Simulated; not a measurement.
Two structures of C$_{2}$H$_{6}$ClGa, singlet, reached by relaxing down either side of one saddle point (PBE0-D4/def2-TZVP). Energies are electronic, without zero-point energy. Basis: def2-TZVPP and def2-QZVPP; cores frozen in the correlated methods. Filled d shells of the heavier atoms are correlated. The def2 sets are not built for correlating such inner shells, so the correlated values are less sure here. Extrapolation: Hartree–Fock as exp(−7.88 √X), correlation as X^−2.97. First:

```json
{"atom": "Ga1", "x (Å)": "-0.2190", "y (Å)": "0.3715", "z (Å)": "-0.2804"}
{"atom": "C2", "x (Å)": "1.1696", "y (Å)": "1.0230", "z (Å)": "0.9331"}
{"atom": "C3", "x (Å)": "-0.9163", "y (Å)": "-1.4250", "z (Å)": "-0.6132"}
{"atom": "H4", "x (Å)": "-0.5485", "y (Å)": "-2.1512", "z (Å)": "0.1126"}
{"atom": "Cl5", "x (Å)": "-1.1683", "y (Å)": "1.9104", "z (Å)": "-1.4846"}
{"atom": "H6", "x (Å)": "0.8266", "y (Å)": "0.9370", "z (Å)": "1.9676"}
{"atom": "H7", "x (Å)": "2.0777", "y (Å)": "0.4234", "z (Å)": "0.8379"}
{"atom": "H8", "x (Å)": "1.4032", "y (Å)": "2.0673", "z (Å)": "0.7283"}
{"atom": "H9", "x (Å)": "-0.6177", "y (Å)": "-1.7479", "z (Å)": "-1.6138"}
{"atom": "H10", "x (Å)": "-2.0074", "y (Å)": "-1.4087", "z (Å)": "-0.5873"}
```

Second:

Ga1  (-0.903, 0.243, -1.298)
C2  (1.069, 0.597, 1.139)
C3  (-1.235, -1.498, -0.892)
H4  (0.136, 0.040, 1.251)
Cl5  (-1.155, 2.340, -1.306)
H6  (1.760, 0.259, 1.910)
H7  (1.526, 0.403, 0.165)
H8  (0.882, 1.664, 1.250)
H9  (-0.352, -2.015, -0.515)
H10  (-1.729, -2.034, -1.703)
(Å)

Task: Which bonds change from the first to the second?

Result: C₂H₆ClGa ([CH3][Ga]([CH3])[Cl]) → CH₂ClGa ([CH2][Ga][Cl]) + CH₄; bonds formed: C2–H4; bonds broken: Ga1–C2, C3–H4.

Task: Give the saddle point's structure and its height above each. (To be estimated.)

Result: By the calculation: 365.3 kJ/mol above the first and 122.8 kJ/mol above the second (CCSD(T) at an estimated basis limit (MP2 extrapolated from triple and quadruple zeta, plus CCSD(T) − MP2 in triple zeta)).
Ga1  (-0.503, 0.513, -0.982)
C2  (0.913, 0.490, 0.781)
C3  (-0.867, -1.283, -0.575)
H4  (-0.070, -0.438, 0.503)
Cl5  (-1.276, 2.500, -1.196)
H6  (0.897, 0.058, 1.788)
H7  (1.900, 0.306, 0.356)
H8  (0.762, 1.563, 0.927)
H9  (0.023, -1.893, -0.759)
H10  (-1.778, -1.817, -0.843)
(Å)

The T1 diagnostic stays at or below 0.015. The restricted Hartree–Fock reference is unstable towards an unrestricted one at one or more of these structures. The start structure is not quite a true minimum (one mode of 32i cm⁻¹).

Labels in which every atom is bracketed show which atoms are joined, not bond orders.

For scale, one of the runs: CCSD(T)/def2-TZVPP, 236 basis functions, launched by `dft run in.yaml --threads 4 --pin off --events-out ev --progress --plain --max-ram 9574MiB`. Time: 2.4 min of wall clock on 4 CPU threads of an Arm Neoverse V2; the host was shared. Peak host memory: 4.2 GiB.
